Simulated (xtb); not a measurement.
Species: C2HFSi, SMILES `C#C[Si]F` (charge 0, multiplicity 3).

**Question.** Give a relaxed geometry from GFN2-xTB in xtb.

**Answer.** This is not unique; one that fits is the end point of this relaxation (other conformers can exist; outside a Z-matrix the atoms follow the SMILES, hydrogens last).
Cartesian coordinates (Å) in one orientation:
```xyz
5

C     -1.407    -0.272     0.553
C     -0.204    -0.174     0.410
Si     1.560    -0.242     0.063
F      2.493     0.979     0.635
H     -2.443    -0.291     0.724
```
